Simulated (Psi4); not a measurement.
C$_{4}$H$_{11}$N, charge +1, doublet, geometry from GFN2-xTB (a state made from the parent by changing its charge; the spin is typed, not shown lowest), atoms displaced at random by about 0.08 Å a coordinate; Psi4 with B3LYP/6-31G, gradient.

Psi4 was given this input:
```
memory 2 GB

molecule mol {
1 2
  C     2.252818   -0.517976    0.029386
  C     0.791137   -0.395243    0.535343
  N    -0.006001    0.316352   -0.693073
  C    -1.255102    0.511986   -0.589571
  C    -1.971744    0.161032    0.632583
  H     2.454140   -1.231617   -0.831726
  H     2.750548    0.259157   -0.184786
  H     2.884289   -1.016071    0.852366
  H     0.650766    0.258835    1.164825
  H     0.429823   -1.405972    0.828258
  H     0.384967    0.320965   -1.668420
  H    -1.536533    1.457810   -0.872910
  H    -1.759200   -0.006805   -1.322538
  H    -1.569163    0.809089    1.573316
  H    -2.029936   -0.817795    0.909858
  H    -3.062912    0.547749    0.579181
symmetry c1
no_reorient
no_com
}

set basis 6-31g
set reference uks

gradient('b3lyp')
print_variables()
```

Question: What does Psi4 print? Leave out banner, timings and long lists.

Answer: 
```
gradient() will perform analytic gradient computation.

   => Loading Basis Set <=

    Name: 6-31G
    Role: ORBITAL
    Keyword: BASIS

         ---------------------------------------------------------
                                   SCF
               by Justin Turney, Rob Parrish, Andy Simmonett
                          and Daniel G. A. Smith
                              UKS Reference
         ---------------------------------------------------------

  ==> Geometry <==

    Molecular point group: c1
    Full point group: C1

    Geometry (in Angstrom), charge = 1, multiplicity = 2:

       Center              X                  Y                   Z               Mass
    ------------   -----------------  -----------------  -----------------  -----------------
         C            2.252818000000    -0.517976000000     0.029386000000    12.000000000000
         C            0.791137000000    -0.395243000000     0.535343000000    12.000000000000
         N           -0.006001000000     0.316352000000    -0.693073000000    14.003074004430
         C           -1.255102000000     0.511986000000    -0.589571000000    12.000000000000
         C           -1.971744000000     0.161032000000     0.632583000000    12.000000000000
         H            2.454140000000    -1.231617000000    -0.831726000000     1.007825032230
         H            2.750548000000     0.259157000000    -0.184786000000     1.007825032230
         H            2.884289000000    -1.016071000000     0.852366000000     1.007825032230
         H            0.650766000000     0.258835000000     1.164825000000     1.007825032230
         H            0.429823000000    -1.405972000000     0.828258000000     1.007825032230
         H            0.384967000000     0.320965000000    -1.668420000000     1.007825032230
         H           -1.536533000000     1.457810000000    -0.872910000000     1.007825032230
         H           -1.759200000000    -0.006805000000    -1.322538000000     1.007825032230
         H           -1.569163000000     0.809089000000     1.573316000000     1.007825032230
         H           -2.029936000000    -0.817795000000     0.909858000000     1.007825032230
         H           -3.062912000000     0.547749000000     0.579181000000     1.007825032230

  Running in c1 symmetry.

  Rotational constants: A =      0.40677  B =      0.08737  C =      0.07566 [cm^-1]
  Rotational constants: A =  12194.78712  B =   2619.25539  C =   2268.10805 [MHz]
[...]
  @DF-UKS Final Energy:  -213.32982662115080
    Total Energy =                       -213.3298266211507439
[...]

    Exchange Hybrid     =           TRUE
    MP2 Hybrid          =          FALSE

   => Exchange Functionals <=

    0.0800   Slater exchange
    0.7200         Becke 88

   => Exact (HF) Exchange <=

    0.2000               HF

   => Correlation Functionals <=

    0.1900   Vosko, Wilk & Nusair (VWN5_RPA)
    0.8100   Lee, Yang & Parr

   => LibXC Density Thresholds  <==

    XC_HYB_GGA_XC_B3LYP:  1.00E-15

   => Molecular Quadrature <=

    Radial Scheme          =       TREUTLER
    Pruning Scheme         =           NONE
    Nuclear Scheme         =       TREUTLER

    Blocking Scheme        =         OCTREE
    BS radius alpha        =              1
    Pruning alpha          =              1
    Radial Points          =             75
    Spherical Points       =            302
    Total Points           =         338178
    Total Blocks           =           2531
    Max Points             =            256
    Max Functions          =             66
    Weights Tolerance      =       1.00E-15

  -Total Gradient:
     Atom            X                  Y                   Z
    ------   -----------------  -----------------  -----------------
       1        0.038716962043     0.157960126361    -0.050362603758
       2       -0.058436907692     0.114098180194     0.186334418926
       3       -0.162369223465     0.069782756758     0.001131504817
       4        0.120606944784    -0.004532439764    -0.036763754562
       5        0.037795096572    -0.103578803831    -0.073723778288
       6        0.019709812229    -0.010681019377    -0.015273343028
       7       -0.063328289629    -0.134433333738     0.030125987675
       8        0.019577887131    -0.011613706179     0.015065706334
       9        0.023657897910    -0.130759665204    -0.144623564615
      10        0.009696565326    -0.015017401772     0.011445313918
      11       -0.007841432780    -0.002807468723    -0.024804232759
      12        0.013631989046    -0.064750141058     0.018740146197
      13        0.029043537947     0.033238826571     0.055011932068
      14        0.014729857413     0.030882973105     0.036825805123
      15       -0.003340969492     0.058955444799    -0.012505814419
      16       -0.031849935206     0.013262494485     0.003385183146

  Variable Map:
  ----------------------------------------------------------------------------
[...]
  Array Variable Map:
  ----------------------------------------------------------------------------
[...]
[...]
```
